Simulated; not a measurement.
# B2F2H4O2: structure from calculated spectroscopic constants

These gas-phase data were calculated for one isomer of B2F2H4O2 at PBE0-D4/def2-SVP (harmonic, unscaled wavenumbers; equilibrium rotational constants with average atomic masses):

```
rotational constants            : 8.73, 2.451, 2.145 GHz
all wavenumbers above 1500 cm⁻¹ : 3871, 3870, 2623, 2620
```

Candidates:

(1) `F[B-]1(F)[OH+][BH2-][OH+]1`, a singlet
(2) `F[B@H-]1[OH+][B@@H-](F)[OH+]1`, a singlet
(3) `F[B@H-]1[OH+][B@H-](F)[OH+]1`, a singlet

**Question.** Assign the data to one candidate and say why. Where the bands don't settle it, estimate the moments of inertia from typical bond lengths.

**Answer.** Candidate (3). The rotational constants decide: (1) would give 5.201, 3.315, 3.065 GHz; (2) would give 6.581, 2.643, 2.487 GHz.

The same quantities for all candidates:

|  | rotational constants (GHz) | wavenumbers above 1500 cm⁻¹ | E above the lowest, PBE0-D4/def2-SVP (kcal/mol) |
| --- | --- | --- | --- |
| (1) | 5.201, 3.315, 3.065 | 3881, 3879, 2648, 2558 | 0.0 |
| (2) | 6.581, 2.643, 2.487 | 3905, 3828, 2625, 2612 | 1.4 |
| (3) | 8.73, 2.451, 2.145 | 3871, 3870, 2623, 2620 | 1.5 |

Harmonic stretches to hydrogen usually lie a few per cent above observed fundamentals. Programs: an electronic-structure code.

Timing: 6 timed runs behind this (inputs of 10 atoms) took 12 to 99 s of wall time each (median 59 s), on 2 threads of Arm Neoverse V2. Launch command: `dft run input.yaml --threads 2 --pin off --max-ram 5220MiB --events-out events.jsonl --progress --plain --runs-dir runs`. The hosts were shared with other jobs. The program was a development build.
